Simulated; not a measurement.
Species: the rutherfordium ion Rf4+. Configuration: [Rn] 5f14 (the NIST ground configuration).

Method: scalar-relativistic Kohn-Sham, PBEsol, spin-unpolarised, spherical densities, finite nucleus; Fermi nuclear charge, rms radius 5.95 fm (estimated from 0.836 A^(1/3) + 0.57 fm); computed with a radial shooting solver on a logarithmic mesh with Libxc functionals.

Energy parts (Ry):
total: -76898.7973
kinetic: 96163.5663
electron-nucleus: -199668.8313
Hartree: 27772.2757
exchange-correlation: -1165.8079

Orbitals (lengths in bohr, moments of r in powers of bohr; r(max) is where P^2 peaks):
| orbital | occ. | eigenvalue (Ry) | <1/r> | r(max) | <r^2> | <r^4> |
|---|---|---|---|---|---|---|
| 1s | 2 | -11586.01 | 156.2 | 0.006355 | 0.0001812 | 9.873e-08 |
| 2s | 2 | -2279.112 | 36.91 | 0.03948 | 0.002661 | 0.00001263 |
| 2p | 6 | -1796.894 | 28.35 | 0.03521 | 0.002577 | 0.00001338 |
| 3s | 2 | -599.3407 | 13.39 | 0.1130 | 0.01714 | 0.0004451 |
| 3p | 6 | -469.0248 | 11.04 | 0.1191 | 0.01950 | 0.0005951 |
| 3d | 10 | -376.9081 | 10.07 | 0.09804 | 0.01646 | 0.0004698 |
| 4s | 2 | -165.3711 | 5.874 | 0.2503 | 0.07721 | 0.008492 |
| 4p | 6 | -123.0392 | 4.962 | 0.2740 | 0.09390 | 0.01276 |
| 4d | 10 | -87.93710 | 4.466 | 0.2764 | 0.1013 | 0.01557 |
| 4f | 14 | -53.35977 | 4.123 | 0.2349 | 0.09407 | 0.01512 |
| 5s | 2 | -41.34509 | 2.746 | 0.5050 | 0.3083 | 0.1324 |
| 5p | 6 | -27.58029 | 2.303 | 0.5694 | 0.4037 | 0.2311 |
| 5d | 10 | -15.31185 | 1.943 | 0.6318 | 0.5376 | 0.4316 |
| 6s | 2 | -8.53285 | 1.176 | 1.045 | 1.440 | 2.952 |
| 6p | 6 | -5.26254 | 0.9089 | 1.274 | 2.264 | 7.491 |
| 5f | 14 | -4.13906 | 1.416 | 0.7415 | 1.033 | 2.025 |

The highest occupied level is 5f at -56.315 eV. Summed over all electrons, <r^2> = 42.73 bohr^2, which gives a Langevin (diamagnetic) susceptibility term of -33.8 x 10^-6 cm^3/mol. For comparison, the ionisation energy in NIST's Atomic Spectra Database is 64 eV (theoretical). In exact Kohn-Sham theory the highest level is minus the ionisation energy, but local and semilocal functionals leave it too shallow, through self-interaction and a potential that decays too fast; potentials with the right tail come closer.

Beside tabulated values, note that scalar-relativistic runs lack spin-orbit coupling.

Run time: the run behind this needed 0.19 s (wall time) on one thread (processor not recorded).
